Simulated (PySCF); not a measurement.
Ranking problems on computed properties.

Each SMILES stands for a single optimised conformer of the isolated species, non-relativistic unless stated; the electronic structure was computed with PySCF and density fitting.

The conformers computed, where there is a choice (atom-mapped SMILES and torsion angles):
- `[CH3:1][CH2:2][P@@:3]([CH3:4])(=[O:5])[P:6]([CH3:7])[CH3:8]`: C1–C2–P3–C4 55°, C2–P3–P6–C7 -74°
- `[CH3:1][CH2:2][B:3]([CH3:4])[OH:5]`: C1–C2–B3–C4 -70°, H–O5–B3–C2 -179°
- `[CH3:1][CH2:2][BH:3][O:4][CH3:5]`: C1–C2–B3–O4 180°, C2–B3–O4–C5 0°
- `[CH3:1][BH:2][O:3][CH2:4][CH3:5]`: C1–B2–O3–C4 178°, B2–O3–C4–C5 -112°

The conformers of `CCN1C[C@@H](OC)C=N1` aren't listed.

Question: Rank by smallest rotational constant, lowest first (PBE0-D3(BJ)/def2-SVP).
A. `CP(C)[P@@](=O)(C)CC`
B. `C#C[C@H]1CC[SiH2]1`
C. `CCBOC`
D. `C[SiH]1C=CC=C1`
E. `CC#C[SiH]1CC1`
F. `CCB(C)O`
G. `CC1=CC=C[SiH2]1`
H. `C#CC1C[SiH2]C1`

Answer: A (0.985 GHz), E (1.158 GHz), H (1.508 GHz), B (1.595 GHz), G (1.809 GHz), D (1.953 GHz), C (2.161 GHz), F (2.613 GHz).

Question: Rank by HOMO energy, highest first (CAM-B3LYP/def2-SVPD at PBE0-D3(BJ)/def2-SVP geometries).
A. `CCN1C[C@@H](OC)C=N1`
B. `[SiH]1(C)C=CC=C1`
C. `C#C[C@H]1CC[SiH2]1`
D. `CBOCC`
E. `C1(C)=CC=C[SiH2]1`

Answer: A (-7.22 eV), E (-7.74 eV), B (-7.93 eV), C (-8.36 eV), D (-9.79 eV).

By how much do the two ends of that ranking differ?

By 2.57 eV, between `CCN1C[C@@H](OC)C=N1` and `CBOCC`.

Question: Rank by HOMO–LUMO gap, lowest first (CAM-B3LYP/def2-SVPD at PBE0-D3(BJ)/def2-SVP geometries).
A. `CBOCC`
B. `CO[C@@H]1CN(CC)N=C1`
C. `CCB(C)O`
D. `C[SiH]1C=CC=C1`
E. `CC[P@@](C)(=O)P(C)C`
F. `CC1=CC=C[SiH2]1`

Answer: F (7.46 eV), D (7.59 eV), B (8.30 eV), E (9.02 eV), C (10.25 eV), A (10.96 eV).

Give the two extremes of that set in kcal/mol.

`CC1=CC=C[SiH2]1`: 172 kcal/mol; `CBOCC`: 253 kcal/mol.

Question: Rank by vertical ionisation energy, lowest first (ΔSCF CAM-B3LYP/def2-SVPD at PBE0-D3(BJ)/def2-SVP geometries).
A. `CCN1C[C@@H](OC)C=N1`
B. `CC[P@@](C)(=O)P(C)C`
C. `C#C[C@H]1CC[SiH2]1`
D. `CCB(C)O`
E. `CC1=CC=C[SiH2]1`

Answer: A (7.83 eV), E (8.41 eV), B (8.53 eV), C (9.14 eV), D (10.41 eV).

Question: Rank by lowest singlet excitation, highest first (TDDFT CAM-B3LYP/def2-SVPD at PBE0-D3(BJ)/def2-SVP geometries).
A. `B(OC)CC`
B. `CBOCC`
C. `CCB(C)O`
D. `C#C[C@H]1CC[SiH2]1`
E. `C1C=C[SiH2]C=1C`

Answer: C (6.93 eV), B (6.72 eV), A (6.34 eV), D (6.09 eV), E (4.34 eV).

Question: Rank by electronic spatial extent ⟨r²⟩ about the centre of nuclear charge, lowest first (CAM-B3LYP/def2-SVPD at PBE0-D3(BJ)/def2-SVP geometries).
A. `CCB(C)O`
B. `C#C[C@H]1CC[SiH2]1`
C. `CC[P@@](C)(=O)P(C)C`
D. `CCBOC`
E. `CBOCC`

Answer: A (534 bohr²), D (600 bohr²), E (621 bohr²), B (788 bohr²), C (1474 bohr²).

Give the two extremes of that set in Å².

`CCB(C)O`: 150 Å²; `CC[P@@](C)(=O)P(C)C`: 413 Å².

Wall times with 14 to 22 atoms in the input: PBE0-D3(BJ)/def2-SVP geometry optimisation (8 runs), 21 s to 4.5 min each; TDDFT CAM-B3LYP/def2-SVPD (8 runs), 61 s to 12 min each. They ran on one thread of various Arm Neoverse and Intel Xeon processors. The times give a sense of scale, and aren't a controlled comparison. The hosts were shared, so the times are rough.
